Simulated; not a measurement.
Species: Nb II. Configuration: [Ar] 3d10 4s1.75 4p6 4d4 5p0.25 (fractional occupations, a model configuration).

All-electron calculation, Dirac Kohn-Sham, PBE, spin-unpolarised, spherical densities, finite nucleus; open shells fill j = l - 1/2 first; Fermi nuclear charge, rms radius 4.324 fm. Program: a radial shooting solver on a logarithmic mesh with Libxc functionals.

Energy parts (eV):
part                       energy
total                 -103928.094
kinetic                107577.505
electron-nucleus      -250667.659
Hartree                 42390.986
exchange-correlation    -3228.926

Orbitals (lengths in bohr, moments of r in powers of bohr):
orbital  occ.  eigenvalue (eV)   <1/r>      <r^4>     <r^2>  small-component weight
1s1/2       2        -18807.89   42.40  7.987e-06  0.001757                2.23e-02
2s1/2       2        -2637.353   9.626   0.001491   0.02938                4.56e-03
2p1/2       2        -2421.022   9.601  0.0009951   0.02224                4.56e-03
2p3/2       4        -2325.238   9.164   0.001108   0.02361                4.42e-03
3s1/2       2        -446.9720   3.275    0.07870    0.2250                1.20e-03
3p1/2       2        -365.5083   3.172    0.08250    0.2242                1.15e-03
3p3/2       4        -349.9928   3.067    0.09034    0.2348                1.11e-03
3d3/2       4        -206.1554   2.871    0.09836    0.2240                9.93e-04
3d5/2       6        -203.2670   2.844     0.1013    0.2275                9.82e-04
4s1/2    1.75         -66.2452   1.178      3.515     1.519                2.61e-04
4p1/2       2         -43.7606   1.054      5.620     1.872                2.16e-04
4p3/2       4         -41.6488   1.025      6.196     1.965                2.08e-04
4d3/2       4         -10.3648  0.6786      48.04     4.822                9.86e-05
4d5/2       0         -10.1876  0.6711      50.24     4.929                9.67e-05
5p1/2    0.25          -6.2182  0.3003      644.4     20.23                2.22e-05
5p3/2       0          -6.0549  0.2934      698.2     21.10                2.14e-05

The highest occupied level is 5p1/2 at -6.218 eV. The configuration is held as typed, so some empty levels lie below it. The electron density at the nucleus is 8.246e+04 e/bohr^3.

The run behind this took 0.13 s on one thread (processor not recorded).
